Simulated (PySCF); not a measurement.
**[Er(OCH3)2]+: from a saddle point downhill**

PySCF 2.14.0, RKS PBE0, Er lcecp-1-SVP with ECP57, O def2-SVP, C def2-SVP, H def2-SVP; non-relativistic Hamiltonian with scalar-relativistic core potentials where named; density fitting; no spin-orbit coupling. Relaxed within the symmetry of its start, the geometry (C2v) is

```xyz
11

Er    0.0000    0.0000   -0.4319
O     1.6078    0.0000    0.6432
C     2.5919    0.0000    1.6456
H     3.5941    0.0000    1.1898
H     2.4933    0.8940    2.2807
H     2.4933   -0.8940    2.2807
O    -1.6078    0.0000    0.6432
C    -2.5919    0.0000    1.6456
H    -3.5941    0.0000    1.1898
H    -2.4933   -0.8940    2.2807
H    -2.4933    0.8940    2.2807
```

and its lowest harmonic modes are -44, -43, 58, 173, 188, 226 cm⁻¹ (negative: unstable). It was moved along the lowest mode and relaxed again, within the group C2 that the move left.

Problem. Where does it end, and how much lower?

Solution. In C2, 0.000 eV lower, after 3 steps:
```xyz
11

Er    0.0000    0.0000   -0.4320
O     1.6077   -0.0078    0.6434
C     2.5917   -0.0092    1.6455
H     3.5741    0.2301    1.2100
H     2.3562    0.7381    2.4193
H     2.6507   -1.0002    2.1219
O    -1.6077    0.0078    0.6434
C    -2.5917    0.0092    1.6455
H    -3.5741   -0.2301    1.2100
H    -2.3562   -0.7381    2.4193
H    -2.6507    1.0002    2.1219
```

Problem. How do the contacts change?

Solution. 
```csv
contact,saddle (Å),end (Å)
Er1–O2 (OCH3),1.934,1.934
Er1–O7 (OCH3),1.934,1.934
```


Problem. Is the end a minimum?

Solution. Probably not: 2 of the modes stay unstable (below −25 cm⁻¹), though so soft as to be near the noise; lowest modes -38, -37, 58, 173, 189, 226 cm⁻¹.

An lcecp potential fixes the number of 4f electrons, so in runs with it no electron can move into or out of that shell.

State: singlet in the valence, with the 4f electrons in the core potential.

Time and hardware: 4 timed runs behind this (inputs of 11 atoms) needed 19 s to 2.7 min of wall time each, on 2 threads of Arm Neoverse V1. The hosts were shared with other jobs.
